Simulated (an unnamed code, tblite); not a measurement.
Cost and result up the ladder for InMe2(OH) (C₂H₇InO) (11 atoms). Charge 0, multiplicity 1. Geometry: PBE-D4/def2-SVP.

```xyz
11

In    0.1202    0.0390    0.2332
C    -1.8090    0.9401    0.6479
H    -2.2142    1.4661   -0.2372
H    -1.6870    1.6499    1.4877
H    -2.5205    0.1460    0.9491
C     1.0699   -0.9151   -1.4822
H     0.4866   -1.8100   -1.7758
H     2.1061   -1.2170   -1.2383
H     1.0846   -0.2085   -2.3352
O     1.2433    0.1606    1.9348
H     2.1199   -0.2513    1.8161
```

The unnamed code on 4 threads of Arm Neoverse V2 on a shared host; xTB runs through tblite. Times are rough, summed over both states, and most runs start from the orbitals of an earlier one. PBE0-D4/def2-TZVP serves as the yardstick here, not as an exact answer. The other state is a doublet.

In the def2 sets In takes a core potential; there is no spin–orbit coupling. The xTB rows come from tblite. HOMO above LUMO, or a gap near zero within one spin, warns that the state may not be the lowest or that an electron is smeared out.

Raw xTB energies of ions are shifted by several eV.

```csv
level,functions,wall time,vertical IE (eV),difference from PBE0-D4/def2-TZVP (eV),remarks
GFN2-xTB,28,–,13.54,4.17,–
GFN1-xTB,35,–,13.68,4.31,–
PBE-D4/def2-TZVP (with forces),185,4.7 s,9.09,-0.28,gap within one spin near zero (+1 doublet)
PBE0-D4/def2-TZVP,185,9.1 s,9.37,0.00,–
r2SCAN-D4/def2-TZVP,185,13 s,9.16,-0.22,–
```
